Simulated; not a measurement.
Coupled-cluster diagnostics for [closo-1-(CN)B5H4]2- (CH4B5N²⁻).

Geometry of the singlet (PBE0-D4/def2-SVPD):

```xyz
11

B     1.075    0.270    0.194
B    -0.506    0.884   -0.478
B    -0.418   -0.227    0.775
B     0.783    0.425   -1.453
B    -0.024   -0.858   -0.728
C    -1.116   -0.607    2.071
N    -1.657   -0.900    3.073
H     2.106    0.465    0.828
H    -1.315    1.793   -0.626
H     1.343    0.730   -2.492
H    -0.271   -1.975   -1.166
```

Correlated methods freeze 7 core orbitals. A multiply charged anion in the gas phase is held together partly by the finite basis.

(1) Estimate the CCSD(T) correlation energy, the shares of MP2 and (T), T1 and the reference's ⟨S²⟩ for: charge -2, singlet, own geometry in def2-SVPD; and the rough time on 4 threads of Arm Neoverse V2 on a shared host.

Results:

(1) 
```json
{"state": "charge -2, singlet, own geometry", "basis": "def2-SVPD", "correlation (eV)": "-24.005", "MP2 share (%)": "91.9", "(T) share (%)": "5.3", "T1": "0.016", "⟨S²⟩ (pure)": "0.00 (0.00)", "wall time": "33 s", "remarks": "HOMO above zero"}
```
Customary marks for T1 are 0.02 (closed shells), 0.045 (open shells) and about 0.05 (3d metals). T1 stays under 0.02 throughout.
